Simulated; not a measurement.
All-electron atom: Cn I in [Hg] 5f14 6p4 6d10 7s2 6f2 (a chosen configuration; the ground configuration is not known).

All-electron calculation, scalar-relativistic Kohn-Sham, PBE, spin-polarised, spherical densities, finite nucleus; open shells are filled with parallel spins first (spin-orbit coupling, left out, can overturn this in heavy ions); Fermi nuclear charge, rms radius 6.07 fm (estimated from 0.836 A^(1/3) + 0.57 fm). Program: a radial shooting solver on a logarithmic mesh with Libxc functionals.

Energy parts (eV):
total: -1276319.00
kinetic: 1688880.06
electron-nucleus: -3399090.30
Hartree: 452439.22
exchange-correlation: -18547.98

Orbitals (lengths in bohr, moments of r in powers of bohr):
orbital  occ.  eigenvalue (eV)      <r^4>      <r^2>
1s up       1        -192172.0  6.223e-08  0.0001407
1s down     1        -192171.8  6.223e-08  0.0001407
2s up       1        -39133.39  7.572e-06   0.002044
2s down     1        -39133.28  7.572e-06   0.002044
2p up       3        -29411.91  9.213e-06   0.002131
2p down     3        -29411.77  9.213e-06   0.002131
3s up       1        -10498.25  0.0002699    0.01331
3s down     1        -10498.14  0.0002699    0.01331
3p up       3        -7904.787  0.0004015    0.01600
3p down     3        -7904.675  0.0004015    0.01600
3d up       5        -6328.365  0.0003245    0.01369
3d down     5        -6328.253  0.0003245    0.01369
4s up       1        -3008.723   0.005038    0.05948
4s down     1        -3008.557   0.005037    0.05948
4p up       3        -2169.625   0.008206    0.07541
4p down     3        -2169.458   0.008205    0.07541
4d up       5        -1569.882   0.009998    0.08139
4d down     5        -1569.703   0.009996    0.08138
4f up       7        -1013.041   0.009095    0.07360
4f down     7        -1012.871   0.009092    0.07359
5s up       1        -792.5884    0.07295     0.2295
5s down     1        -792.2427    0.07295     0.2295
5p up       3        -513.5971     0.1337     0.3086
5p down     3        -513.2924     0.1335     0.3085
5d up       5        -295.4825     0.2295     0.3964
5d down     5        -295.0940     0.2283     0.3956
6s up       1        -158.5075      1.249     0.9467
6s down     1        -157.0075      1.246     0.9447
5f up       7         -95.9387     0.5545     0.5788
5f down     7         -95.2297     0.5480     0.5754
6p up       3         -82.6630      3.087      1.467
6p down     1         -80.9815      3.138      1.476
6d up       5         -26.1742      12.54      2.805
6d down     5         -25.0980      13.33      2.883
7s up       1         -23.2235      39.74      5.219
7s down     1         -22.9517      40.60      5.273
7p up       0          -9.8371      174.9      10.64
7p down     0          -9.7184      176.9      10.78
7d up       0          -2.4510       3339      45.78
6f up       2          -0.6693      19740      112.2

The highest occupied level is 6f up at -0.669 eV. The configuration is held as typed, so some empty levels lie below it. Summed over all electrons, <r^2> = 288.1 bohr^2, which gives a Langevin (diamagnetic) susceptibility term of -228 x 10^-6 cm^3/mol. Spin moment in Bohr magnetons: 4. The density falls to 0.001 e/bohr^3 at r = 3.91 bohr.

Time and hardware: the run behind this took 0.59 s of wall time on one thread (processor not recorded).
